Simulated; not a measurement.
Input for Al(Me)(OH)2(PH3) (CH₈AlO₂P), SMILES P.[Al]([CH3])([OH])[OH] (of its parts, which are bonded in the computed structure), neutral, multiplicity 1, PBE-D3(BJ)/def2-SVP.

Input:
```yaml
crystal:
  periodic: [false, false, false]
  atoms:
    - {symbol: Al, position_ang: [0.06637416, 0.30281936, 0.66412964]}
    - {symbol: C, position_ang: [2.00673441, 0.33964446, 0.87051425]}
    - {symbol: H, position_ang: [2.45480621, -0.66737136, 0.93505695]}
    - {symbol: H, position_ang: [2.31311824, 0.88247087, 1.78244704]}
    - {symbol: H, position_ang: [2.48436461, 0.85836543, 0.02114765]}
    - {symbol: O, position_ang: [-0.98918566, -0.59082625, 1.69615515]}
    - {symbol: H, position_ang: [-0.69433704, -1.13858336, 2.42751762]}
    - {symbol: O, position_ang: [-0.69012892, 1.64655475, -0.12711017]}
    - {symbol: H, position_ang: [-1.61207015, 1.85414898, 0.05361748]}
    - {symbol: P, position_ang: [-0.21802846, -0.87464726, -1.64583299]}
    - {symbol: H, position_ang: [0.12165759, -2.14981700, -2.18357367]}
    - {symbol: H, position_ang: [0.30899522, -0.08337056, -2.69839172]}
    - {symbol: H, position_ang: [-1.57486142, -0.85648074, -2.05945710]}
basis:
  gaussian:
    orbitals: def2-SVP
hamiltonian:
  xc: pbe
  dispersion: d3bj
relax: {f_tol: 0.002, max_steps: 200}
```

Output:

```
WARN dft: RAYON_NUM_THREADS=1 ignored (pool sized by the plan → 1); use --threads N
Functional definition: PBE
integrals: 0.06 GiB planned
1308 factors; their error is unknown
mean field: 0.34 GiB planned
mean field evaluation 1: about -21107.9567 eV, gradient 9.8e1 eV
mean field evaluation 2: about -20915.7959 eV, gradient 2.6e2 eV
mean field evaluation 4: about -21125.5266 eV, gradient 2.5e1 eV
mean field evaluation 8: about -21127.0213 eV, gradient 2.7e-1 eV
mean field evaluation 16: about -21126.9762 eV, gradient 5.5e-4 eV
mean field -21126.97618237 eV, -776.4020543234 hartree, gradient 2.2e-5 eV, S^2 0.000000; 0 other end points of the search recorded, 0 dependent functions left out
the calculation of the forces begins
reference -21126.97622454 eV, -776.4020558729 hartree; 29, 29 occupied and 89, 89 virtual orbitals, 1308 factors
relax step   1: F+E_penalty+E_count = -21127.24114654 eV  Δ(F+E_penalty+E_count) = +0.000e0 eV  max|allowed force component| = 3.922e-1 eV/Å  Δτ_max = 0.0000 Å  (29 SCF iters, accepted)
these checks for a lower state are left out or cut short: starts, cluster_reference, orbital_swaps, neighbouring_geometries, increment
integrals: 0.06 GiB planned
1308 factors; their error is unknown
mean field: 0.34 GiB planned
mean field -21126.98927068 eV, -776.4025353098 hartree, gradient 1.9e-5 eV, S^2 0.000000; 0 other end points of the search recorded, 0 dependent functions left out
the calculation of the forces begins
reference -21126.98931287 eV, -776.4025368603 hartree; 29, 29 occupied and 89, 89 virtual orbitals, 1308 factors
relax step   2: F+E_penalty+E_count = -21127.25377677 eV  Δ(F+E_penalty+E_count) = -1.263e-2 eV  max|allowed force component| = 1.844e-1 eV/Å  Δτ_max = 0.0346 Å  (29 SCF iters, accepted)
these checks for a lower state are left out or cut short: starts, cluster_reference, orbital_swaps, neighbouring_geometries, increment
integrals: 0.06 GiB planned
1308 factors; their error is unknown
mean field: 0.34 GiB planned
mean field evaluation 32: about -21126.9921 eV, gradient 2.0e-5 eV
mean field -21126.99213334 eV, -776.4026405106 hartree, gradient 2.0e-5 eV, S^2 0.000000; 0 other end points of the search recorded, 0 dependent functions left out
the calculation of the forces begins
reference -21126.99217557 eV, -776.4026420625 hartree; 29, 29 occupied and 89, 89 virtual orbitals, 1308 factors
relax step   3: F+E_penalty+E_count = -21127.25568896 eV  Δ(F+E_penalty+E_count) = -1.912e-3 eV  max|allowed force component| = 5.926e-2 eV/Å  Δτ_max = 0.0335 Å  (30 SCF iters, accepted)
these checks for a lower state are left out or cut short: starts, cluster_reference, orbital_swaps, neighbouring_geometries, increment
integrals: 0.06 GiB planned
1308 factors; their error is unknown
mean field: 0.34 GiB planned
mean field -21126.99406115 eV, -776.4027113563 hartree, gradient 2.0e-5 eV, S^2 0.000000; 0 other end points of the search recorded, 0 dependent functions left out
the calculation of the forces begins
reference -21126.99410336 eV, -776.4027129074 hartree; 29, 29 occupied and 89, 89 virtual orbitals, 1308 factors
relax step   4: F+E_penalty+E_count = -21127.25713506 eV  Δ(F+E_penalty+E_count) = -1.446e-3 eV  max|allowed force component| = 1.008e-1 eV/Å  Δτ_max = 0.0377 Å  (30 SCF iters, accepted)
these checks for a lower state are left out or cut short: starts, cluster_reference, orbital_swaps, neighbouring_geometries, increment
integrals: 0.06 GiB planned
1308 factors; their error is unknown
mean field: 0.34 GiB planned
mean field -21126.99445703 eV, -776.4027259046 hartree, gradient 1.9e-5 eV, S^2 0.000000; 0 other end points of the search recorded, 0 dependent functions left out
the calculation of the forces begins
reference -21126.99449922 eV, -776.4027274551 hartree; 29, 29 occupied and 89, 89 virtual orbitals, 1308 factors
relax step   5: F+E_penalty+E_count = -21127.25829975 eV  Δ(F+E_penalty+E_count) = -1.165e-3 eV  max|allowed force component| = 2.339e-2 eV/Å  Δτ_max = 0.0142 Å  (29 SCF iters, accepted)
these checks for a lower state are left out or cut short: starts, cluster_reference, orbital_swaps, neighbouring_geometries, increment
integrals: 0.06 GiB planned
1308 factors; their error is unknown
mean field: 0.34 GiB planned
mean field -21126.99433126 eV, -776.4027212827 hartree, gradient 1.1e-5 eV, S^2 0.000000; 0 other end points of the search recorded, 0 dependent functions left out
the calculation of the forces begins
reference -21126.99437344 eV, -776.4027228328 hartree; 29, 29 occupied and 89, 89 virtual orbitals, 1308 factors
relax step   6: F+E_penalty+E_count = -21127.25851317 eV  Δ(F+E_penalty+E_count) = -2.134e-4 eV  max|allowed force component| = 1.373e-2 eV/Å  Δτ_max = 0.0048 Å  (24 SCF iters, accepted)
these checks for a lower state are left out or cut short: starts, cluster_reference, orbital_swaps, neighbouring_geometries, increment
integrals: 0.06 GiB planned
1308 factors; their error is unknown
mean field: 0.34 GiB planned
mean field -21126.99422974 eV, -776.4027175518 hartree, gradient 2.3e-5 eV, S^2 0.000000; 0 other end points of the search recorded, 0 dependent functions left out
the calculation of the forces begins
reference -21126.99427192 eV, -776.4027191019 hartree; 29, 29 occupied and 89, 89 virtual orbitals, 1308 factors
relax step   7: F+E_penalty+E_count = -21127.25859923 eV  Δ(F+E_penalty+E_count) = -8.607e-5 eV  max|allowed force component| = 5.095e-3 eV/Å  Δτ_max = 0.0085 Å  (30 SCF iters, accepted)
these checks for a lower state are left out or cut short: starts, cluster_reference, orbital_swaps, neighbouring_geometries, increment
integrals: 0.06 GiB planned
1308 factors; their error is unknown
mean field: 0.34 GiB planned
mean field evaluation 64: about -21126.9942 eV, gradient 3.2e-5 eV
mean field -21126.99424927 eV, -776.4027182697 hartree, gradient 2.5e-5 eV, S^2 0.000000; 0 other end points of the search recorded, 0 dependent functions left out
the calculation of the forces begins
reference -21126.99429145 eV, -776.4027198198 hartree; 29, 29 occupied and 89, 89 virtual orbitals, 1308 factors
relax step   8: F+E_penalty+E_count = -21127.25859940 eV  Δ(F+E_penalty+E_count) = -1.683e-7 eV  max|allowed force component| = 6.621e-3 eV/Å  Δτ_max = 0.0069 Å  (29 SCF iters, accepted)
these checks for a lower state are left out or cut short: starts, cluster_reference, orbital_swaps, neighbouring_geometries, increment
integrals: 0.06 GiB planned
1308 factors; their error is unknown
mean field: 0.34 GiB planned
mean field -21126.99422694 eV, -776.4027174491 hartree, gradient 2.1e-5 eV, S^2 0.000000; 0 other end points of the search recorded, 0 dependent functions left out
the calculation of the forces begins
reference -21126.99426913 eV, -776.4027189994 hartree; 29, 29 occupied and 89, 89 virtual orbitals, 1308 factors
relax step   9: F+E_penalty+E_count = -21127.25861785 eV  Δ(F+E_penalty+E_count) = -1.845e-5 eV  max|allowed force component| = 3.033e-3 eV/Å  Δτ_max = 0.0048 Å  (23 SCF iters, accepted)
these checks for a lower state are left out or cut short: starts, cluster_reference, orbital_swaps, neighbouring_geometries, increment
integrals: 0.06 GiB planned
1308 factors; their error is unknown
mean field: 0.34 GiB planned
mean field -21126.99423161 eV, -776.4027176208 hartree, gradient 6.2e-6 eV, S^2 0.000000; 0 other end points of the search recorded, 0 dependent functions left out
the calculation of the forces begins
reference -21126.99427380 eV, -776.4027191710 hartree; 29, 29 occupied and 89, 89 virtual orbitals, 1308 factors
relax step  10: F+E_penalty+E_count = -21127.25862262 eV  Δ(F+E_penalty+E_count) = -4.771e-6 eV  max|allowed force component| = 2.120e-3 eV/Å  Δτ_max = 0.0021 Å  (23 SCF iters, accepted)
these checks for a lower state are left out or cut short: starts, cluster_reference, orbital_swaps, neighbouring_geometries, increment
integrals: 0.06 GiB planned
1308 factors; their error is unknown
mean field: 0.34 GiB planned
mean field -21126.99423993 eV, -776.4027179262 hartree, gradient 4.5e-5 eV, S^2 0.000000; 0 other end points of the search recorded, 0 dependent functions left out
the calculation of the forces begins
reference -21126.99428211 eV, -776.4027194764 hartree; 29, 29 occupied and 89, 89 virtual orbitals, 1308 factors
relax step  11: F+E_penalty+E_count = -21127.25862334 eV  Δ(F+E_penalty+E_count) = -7.146e-7 eV  max|allowed force component| = 1.083e-3 eV/Å  Δτ_max = 0.0011 Å  (19 SCF iters, accepted)
integrals: 0.06 GiB planned
1308 factors; their error is unknown
mean field: 0.34 GiB planned
mean field evaluation 96: about -21126.9942 eV, gradient 2.4e-2 eV
mean field -21126.99423993 eV, -776.4027179262 hartree, gradient 4.5e-5 eV, S^2 0.000000; 1 other end points of the search recorded, 0 dependent functions left out
the calculation of the forces begins
reference -21126.99428211 eV, -776.4027194764 hartree; 29, 29 occupied and 89, 89 virtual orbitals, 1308 factors
Total energy: -21127.25866552 eV, -776.4124353875 hartree
Atom 0 at     0.068182     0.302147     0.677233 Å, force    -0.000058     0.000012     0.001083 eV/Å
Atom 1 at     2.017719     0.338001     0.880417 Å, force    -0.000225     0.000047    -0.000618 eV/Å
Atom 2 at     2.461198    -0.677888     0.949220 Å, force     0.000015     0.000083    -0.000041 eV/Å
Atom 3 at     2.323661     0.890713     1.794542 Å, force    -0.000180    -0.000015    -0.000038 eV/Å
Atom 4 at     2.489934     0.853943     0.017868 Å, force     0.000234     0.000003     0.000103 eV/Å
Atom 5 at    -1.009629    -0.589453     1.712782 Å, force    -0.000121    -0.000026    -0.000158 eV/Å
Atom 6 at    -0.670152    -1.124232     2.446416 Å, force     0.000045     0.000041    -0.000060 eV/Å
Atom 7 at    -0.687256     1.647173    -0.146047 Å, force     0.000188    -0.000022    -0.000218 eV/Å
Atom 8 at    -1.630209     1.805611     0.023619 Å, force     0.000090    -0.000307    -0.000051 eV/Å
Atom 9 at    -0.218922    -0.868302    -1.643792 Å, force     0.000051     0.000110     0.000210 eV/Å
Atom 10 at     0.105537    -2.149480    -2.209795 Å, force    -0.000067    -0.000179    -0.000000 eV/Å
Atom 11 at     0.312434    -0.069725    -2.703180 Å, force     0.000120     0.000135    -0.000187 eV/Å
Atom 12 at    -1.585057    -0.835600    -2.063063 Å, force    -0.000091     0.000119    -0.000026 eV/Å
Dipole moment:    -0.042962    -0.444470    -0.353223 e Å
```

Self-consistency was reached.

Cost: roughly 40 core-seconds.
